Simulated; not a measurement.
Rn2+, 84 electrons, occupied as [Hg] 6p4. Calculated with a radial shooting solver on a logarithmic mesh with Libxc functionals: scalar-relativistic Kohn-Sham, LDA (Slater exchange, Perdew-Wang correlation), spin-polarised, spherical densities, finite nucleus; open shells are filled with parallel spins first (spin-orbit coupling, left out, can overturn this in heavy ions); Fermi nuclear charge, rms radius 5.6915 fm; hard spherical wall at 3 bohr.

Normalised radial functions P(r) = r R(r), r in bohr:

r,5d up
0.002587,0.0002
0.003395,0.0004
0.004457,0.0008
0.00585,0.0017
0.007678,0.0035
0.01008,0.0071
0.01323,0.0142
0.01736,0.0275
0.02279,0.0516
0.02992,0.0927
0.03927,0.1568
0.05113,0.2416
0.06711,0.3375
0.08809,0.3993
0.1156,0.3562
0.1518,0.1460
0.1992,-0.2057
0.2615,-0.5209
0.3432,-0.5394
0.4505,-0.1405
0.5913,0.4948
0.77,0.9801
1.011,1.0841
1.327,0.8335
1.741,0.4705
2.286,0.1830
3,0.0000

5d up: eigenvalue -55.666 eV, 2 radial nodes at r = 0.171, 0.480 bohr, <r> = 1.08 bohr, 90 % of the charge inside 1.61 bohr.

Timing: the run behind this took 0.29 s of wall time on one thread (processor not recorded).
